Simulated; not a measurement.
Born–Oppenheimer molecular dynamics of C$_{3}$H$_{6}$FIn (11 atoms, charge 0, multiplicity 1). It starts from a relaxed structure.

Method: RKS r2SCANh-D4/def2-SVP.

| Quantity | Value |
| --- | --- |
| ensemble | NVE (velocity Verlet) |
| time step | 0.5 fs |
| steps asked | 150 |
| starting velocities drawn for | 500 K |
| seed | 145141 |

Frames 5 fs apart, positions in Å, forces in eV/Å.

Velocities at 15.0 fs (Å/ps):

```
C -0.07 4.05 4.35
In -0.56 -0.47 0.23
C 5.40 1.89 -4.25
C -7.29 -1.49 1.04
F 7.19 0.95 -1.15
H -26.09 -20.00 -6.11
H 3.11 -3.63 -9.10
H -1.57 13.29 2.75
H 6.41 -0.33 0.11
H -18.33 18.49 -5.85
H -11.66 -25.76 0.62
```

```xyz
11
Properties=species:S:1:pos:R:3:forces:R:3 time_fs=15.0 energy_less_start_eV=0.282 T=258
C -1.989 0.293 0.581 -0.20 -0.07 -0.60
In 0.065 0.617 1.060 0.52 -0.19 -0.50
C 1.710 0.037 -0.308 0.52 -1.75 -0.75
C 1.530 -0.861 -1.343 -0.29 2.24 2.26
F 0.277 -1.099 -1.753 0.11 -0.40 -0.35
H -2.027 -0.272 -0.355 -0.06 -0.06 -0.20
H -2.354 1.313 0.358 -0.21 -0.19 0.15
H -2.659 -0.215 1.289 0.20 0.25 0.22
H 0.398 1.474 2.500 0.29 0.12 0.26
H 2.774 0.153 0.039 -0.85 -0.01 -0.46
H 2.279 -1.409 -1.926 -0.03 0.06 -0.02
11
Properties=species:S:1:pos:R:3:forces:R:3 time_fs=20.0 energy_less_start_eV=0.292 T=250
C -1.992 0.306 0.589 -0.60 -0.70 -1.06
In 0.063 0.614 1.060 0.83 0.03 -0.52
C 1.728 0.031 -0.337 -1.60 -0.25 0.47
C 1.502 -0.851 -1.319 1.94 0.40 0.55
F 0.308 -1.097 -1.762 -2.17 -0.48 -0.52
H -2.143 -0.322 -0.324 0.30 0.35 0.44
H -2.370 1.303 0.325 -0.15 0.14 0.09
H -2.655 -0.127 1.349 0.19 0.17 0.30
H 0.460 1.481 2.522 0.13 -0.12 -0.10
H 2.722 0.248 -0.005 0.91 -0.11 0.04
H 2.203 -1.492 -1.894 0.21 0.57 0.32
11
Properties=species:S:1:pos:R:3:forces:R:3 time_fs=25.0 energy_less_start_eV=0.329 T=218
C -2.005 0.311 0.582 -0.58 0.67 0.70
In 0.062 0.612 1.060 0.84 0.22 -0.59
C 1.726 0.024 -0.352 0.41 2.51 3.26
C 1.504 -0.833 -1.286 0.55 -1.50 -1.75
F 0.315 -1.101 -1.776 -1.73 -0.36 -0.14
H -2.210 -0.342 -0.251 0.05 -0.51 -0.47
H -2.413 1.308 0.316 0.19 -0.13 0.00
H -2.601 0.000 1.463 0.26 -0.07 -0.21
H 0.554 1.462 2.525 -0.03 -0.24 -0.26
H 2.776 0.294 -0.068 -0.80 -0.59 -0.24
H 2.198 -1.474 -1.814 0.84 0.00 -0.30
11
Properties=species:S:1:pos:R:3:forces:R:3 time_fs=30.0 energy_less_start_eV=0.229 T=304
C -2.029 0.323 0.583 0.16 -0.32 -0.22
In 0.064 0.610 1.058 0.56 0.14 -0.89
C 1.720 0.056 -0.314 -1.43 -0.30 0.09
C 1.522 -0.839 -1.281 0.23 0.09 -0.43
F 0.302 -1.109 -1.793 0.35 -0.32 0.33
H -2.250 -0.424 -0.227 0.18 0.52 0.80
H -2.426 1.304 0.299 0.00 0.17 -0.26
H -2.502 0.106 1.548 -0.26 -0.41 -0.11
H 0.643 1.393 2.480 -0.03 -0.02 0.16
H 2.762 0.236 -0.156 0.86 0.11 0.60
H 2.333 -1.421 -1.778 -0.64 0.33 -0.07
11
Properties=species:S:1:pos:R:3:forces:R:3 time_fs=35.0 energy_less_start_eV=0.375 T=179
C -2.050 0.337 0.586 0.74 0.93 1.21
In 0.066 0.608 1.054 0.11 0.13 -0.67
C 1.697 0.083 -0.272 1.05 -2.13 -1.86
C 1.540 -0.842 -1.284 -1.38 2.34 1.52
F 0.292 -1.122 -1.805 1.55 -0.16 0.57
H -2.264 -0.460 -0.097 -0.13 -0.59 -0.63
H -2.432 1.314 0.236 -0.01 -0.32 0.01
H -2.452 0.130 1.591 -0.36 -0.01 -0.27
H 0.724 1.317 2.468 -0.08 0.08 0.32
H 2.823 0.186 -0.125 -1.36 0.13 0.38
H 2.375 -1.323 -1.783 -0.13 -0.41 -0.56
11
Properties=species:S:1:pos:R:3:forces:R:3 time_fs=40.0 energy_less_start_eV=0.236 T=298
C -2.058 0.358 0.606 0.51 -1.26 -0.13
In 0.069 0.607 1.049 -0.03 0.22 -0.07
C 1.683 0.073 -0.262 -1.24 -1.31 -0.91
C 1.536 -0.806 -1.265 -0.77 0.25 -0.94
F 0.301 -1.136 -1.810 1.38 0.30 0.84
H -2.281 -0.541 -0.040 0.38 0.96 0.35
H -2.448 1.277 0.163 -0.20 0.08 -0.01
H -2.492 0.148 1.588 -0.38 0.28 0.08
H 0.781 1.255 2.519 -0.28 -0.07 -0.10
H 2.705 0.173 0.008 1.19 0.36 0.44
H 2.343 -1.280 -1.876 -0.55 0.19 0.45
11
Properties=species:S:1:pos:R:3:forces:R:3 time_fs=45.0 energy_less_start_eV=0.271 T=269
C -2.055 0.366 0.630 -0.05 0.93 0.92
In 0.071 0.606 1.044 -0.39 0.18 0.29
C 1.659 0.041 -0.262 1.14 1.28 2.68
C 1.515 -0.764 -1.262 -0.71 -1.39 -2.38
F 0.325 -1.147 -1.805 -0.11 0.45 0.64
H -2.235 -0.500 0.033 -0.02 -0.92 -0.75
H -2.495 1.235 0.100 0.24 -0.17 0.19
H -2.606 0.225 1.582 0.18 0.18 -0.25
H 0.776 1.180 2.554 -0.24 -0.04 -0.18
H 2.690 0.219 0.186 -1.08 -0.24 -1.02
H 2.239 -1.224 -1.909 1.06 -0.26 -0.13
11
Properties=species:S:1:pos:R:3:forces:R:3 time_fs=50.0 energy_less_start_eV=0.296 T=247
C -2.053 0.381 0.664 -0.12 -0.89 -1.03
In 0.073 0.605 1.040 -0.90 0.10 0.43
C 1.645 0.024 -0.226 -2.01 -0.60 -0.83
C 1.487 -0.746 -1.301 2.46 -0.15 -0.01
F 0.348 -1.153 -1.792 -1.55 -0.04 -0.24
H -2.175 -0.551 0.021 0.03 0.82 0.84
H -2.499 1.178 0.062 0.24 0.34 -0.25
H -2.697 0.337 1.546 0.15 -0.31 0.32
H 0.718 1.100 2.557 0.00 0.16 0.23
H 2.576 0.239 0.201 1.92 0.21 0.09
H 2.301 -1.191 -1.925 -0.22 0.37 0.46
11
Properties=species:S:1:pos:R:3:forces:R:3 time_fs=55.0 energy_less_start_eV=0.326 T=221
C -2.054 0.388 0.684 -0.15 1.46 -0.02
In 0.073 0.605 1.036 -1.14 0.19 1.13
C 1.611 0.002 -0.195 2.03 -0.53 -1.53
C 1.499 -0.729 -1.340 1.39 1.24 2.69
F 0.354 -1.159 -1.782 -1.17 -0.36 -0.74
H -2.121 -0.517 0.125 -0.35 -1.22 -0.50
H -2.439 1.172 -0.006 0.27 -0.16 0.24
H -2.736 0.389 1.553 0.44 -0.16 -0.06
H 0.655 1.055 2.603 0.03 0.18 0.12
H 2.680 0.261 0.145 -1.48 -0.45 -0.76
H 2.361 -1.105 -1.881 0.14 -0.19 -0.56
11
Properties=species:S:1:pos:R:3:forces:R:3 time_fs=60.0 energy_less_start_eV=0.325 T=222
C -2.056 0.408 0.696 0.66 -1.57 -1.00
In 0.070 0.605 1.035 -0.84 0.08 1.59
C 1.604 -0.031 -0.195 -0.22 -0.09 -1.05
C 1.539 -0.696 -1.335 -0.83 -0.97 -0.16
F 0.346 -1.168 -1.781 0.74 0.15 -0.30
H -2.132 -0.615 0.199 -0.11 1.11 0.42
H -2.334 1.155 -0.046 -0.42 0.20 -0.13
H -2.697 0.408 1.575 -0.05 0.27 0.26
H 0.597 1.050 2.670 -0.01 0.07 -0.34
H 2.608 0.221 -0.029 1.75 0.64 0.78
H 2.414 -1.037 -1.927 -0.66 0.12 -0.06
11
Properties=species:S:1:pos:R:3:forces:R:3 time_fs=65.0 energy_less_start_eV=0.387 T=169
C -2.048 0.411 0.694 0.25 0.99 0.28
In 0.066 0.605 1.037 -0.45 -0.18 1.20
C 1.612 -0.059 -0.209 2.94 2.13 1.73
C 1.562 -0.679 -1.333 -2.36 -2.14 -2.41
F 0.346 -1.176 -1.783 1.10 0.34 0.01
H -2.181 -0.576 0.313 -0.26 -1.05 -0.70
H -2.308 1.154 -0.086 -0.35 -0.29 0.37
H -2.643 0.485 1.626 0.23 0.38 -0.40
H 0.541 1.065 2.666 0.10 0.12 -0.24
H 2.704 0.261 -0.079 -1.38 -0.23 0.41
H 2.360 -0.959 -2.012 0.18 -0.07 -0.25
11
Properties=species:S:1:pos:R:3:forces:R:3 time_fs=70.0 energy_less_start_eV=0.172 T=353
C -2.035 0.418 0.691 -0.13 -1.10 -0.55
In 0.061 0.605 1.041 0.02 -0.48 0.24
C 1.663 -0.056 -0.200 -1.09 -0.50 -1.18
C 1.543 -0.699 -1.369 -0.32 0.24 0.20
F 0.359 -1.181 -1.786 0.12 0.02 -0.04
H -2.273 -0.631 0.335 0.16 1.02 0.38
H -2.368 1.117 -0.074 -0.18 0.18 -0.30
H -2.557 0.642 1.621 -0.20 -0.06 0.20
H 0.508 1.112 2.615 0.21 0.26 0.25
H 2.640 0.293 -0.018 1.54 0.48 0.40
H 2.316 -0.887 -2.138 -0.13 -0.05 0.40
```

Of the whole run (75 fs, mean temperature of the second half 271 K): The conserved energy stayed within 0.2 meV per atom of its start (net change 0.16 meV per atom), so the integration is sound. The temperature averaged 0.54 of the 500 K drawn at the start: a run that starts near a minimum puts about half its kinetic energy into the potential. A run of 0.075 ps of so small a system gives no equilibrium averages.

Run time: 15 min on 2 threads of Arm Neoverse N1, on a shared host, peak memory 0.25 GiB.
